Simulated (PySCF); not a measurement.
## Finite-field polarisability of As⁻ (arsenic, charge -1)

[Ar] 3d10 4s2 4p4, high-spin 3P determinant. All numbers are calculated (PySCF 2.14, scalar relativity through the core potential, in aug-cc-pVTZ-PP with one added diffuse shell each of s, d, f type with ECP10MDF (7s5p5d3f, 68 functions)). Frozen: 3s2 3p6 3d10. Energy changes in a uniform field (μhartree):

```csv
axis,F (au),HF,MP2,CCSD,CCSD(T)
x,0.0015,-94.055,-106.274,-104.244,-108.779
x,0.003,-376.860,-425.856,-417.851,-436.108
y,0.001,-92.228,-102.379,-98.083,-103.183
y,0.002,-374.986,-405.972,-394.668,-413.887
```

By symmetry the remaining axis equals x.

Question: Derive α along x at CCSD(T) from the two fields.

Answer: With ΔE = −αF²/2 − γF⁴/24, α = −(16 ΔE(F) − ΔE(2F))/(6F²) = 96.62 bohr³.

Question: And the mean polarisability at each level?

Answer: The components xx, yy, zz at CCSD(T) are 96.62, 206.2, 96.62, the third axis being equal by symmetry to one of the two computed. Means: HF 116.9, MP2 131.4, CCSD 127.0, CCSD(T) 133.1 bohr³.

The polarisability of an anion needs two sets of diffuse s and p functions; this basis lacks them, so these values show the method and not the converged property.
